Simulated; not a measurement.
Initial-state core-level shifts of the berkelium ion Bk3+ when its valence configuration changes from [Rn] 5f8. Calculated with a radial shooting solver on a logarithmic mesh with Libxc functionals: scalar-relativistic Kohn-Sham, PBE, spin-polarised, spherical densities, finite nucleus; open shells are filled with parallel spins first (spin-orbit coupling, left out, can overturn this in heavy ions); Fermi nuclear charge, rms radius 5.82 fm (estimated from 0.836 A^(1/3) + 0.57 fm). Shifts are changes of the shell-averaged eigenvalues in eV (positive: less bound); the change of the density at the nucleus, which sets a Mossbauer isomer shift, is in e/bohr^3, on a base of 1.055e+07.

\begin{tabular}{lrrrrr}
valence & 1s & 3d & 4s & 4d & density at nucleus \\ \hline
5f7 7p1 & -8.865 & -9.530 & -9.464 & -9.446 & +160 \\
5f7 7s1 & -7.382 & -8.066 & -7.996 & -7.979 & +618 \\
5f7 6d1 & -5.355 & -5.991 & -5.946 & -5.928 & +139 \\
5f6.5 7s1.5 & -11.477 & -12.538 & -12.412 & -12.381 & +960 \\
5f6.5 6d0.5 7s1 & -10.373 & -11.418 & -11.306 & -11.275 & +714 \\
5f7.5 7s0.5 & -3.620 & -3.948 & -3.918 & -3.910 & +294 \\
5f6 7p2 & -18.500 & -19.954 & -19.763 & -19.714 & +356 \\
5f6 7s2 & -15.689 & -17.154 & -16.960 & -16.913 & +1332 \\
5f7 6d0.5 7s0.5 & -6.363 & -7.023 & -6.966 & -6.948 & +374 \\
\end{tabular}

Time and hardware: 10 timed runs behind this took 0.36 to 0.39 s of wall time each (median 0.36 s), on one thread (processor not recorded).
